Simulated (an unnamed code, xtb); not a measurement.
One start, two levels: SiCl2(CH3)2, start shape: square pyramidal with the centre at the apex.

```xyz
11

Si    -0.2763     1.0141     0.3452
Cl    -0.6536     1.8384    -1.5649
Cl    -2.3721     0.7588     0.2309
C     -0.4299    -0.7375     0.9404
H     -0.7708    -1.3714     0.1217
H      0.5402    -1.0889     1.2915
H     -1.1497    -0.7823     1.7576
C      1.0789     0.2103    -0.6363
H      2.0445     0.5879    -0.3004
H      1.0413    -0.8694    -0.4921
H      0.9474     0.4398    -1.6938
```
Charge 0, spin multiplicity 1.

With GFN2-xTB (xtb 6.7.1) the first stationary point (minimum) lies 512.4 kJ/mol below the start; the intended bonds are there, in a shape that is tetrahedral; point group C2v.

### Question
What does PBE0/def2-TZVP, restricted as run in the unnamed code give from the same start?

### Answer
The same connectivity: the first stationary point (minimum) lies 717.8 kJ/mol below the start; the intended bonds are there, in a shape that is tetrahedral; point group C2v.
Distances (Å): Si1–Cl2 2.059, Si1–Cl3 2.059, Si1–C4 1.852, Si1–C8 1.852, C4–H5 1.093, C4–H6 1.093, C4–H7 1.091, C8–H9 1.093, C8–H10 1.093, C8–H11 1.091; angles (°): Cl2–Si1–Cl3 107.6, Cl2–Si1–C4 108.6, Cl2–Si1–C8 108.6, Cl3–Si1–C4 108.6, Cl3–Si1–C8 108.6, C4–Si1–C8 114.5, Si1–C4–H5 110.3, Si1–C4–H6 110.3, Si1–C4–H7 110.5, H5–C4–H6 108.7, H5–C4–H7 108.5, H6–C4–H7 108.5, Si1–C8–H9 110.3, Si1–C8–H10 110.3 (the first ones only).  Bonds are judged by distance (1.2 times the sum of covalent radii, 1.32 for bridging hydrogen, 1.5 where pieces are held stiffly; atoms across a flat four-ring of two O, N, S or halogen bridges, and doubly bridged s-block atoms, are not joined).
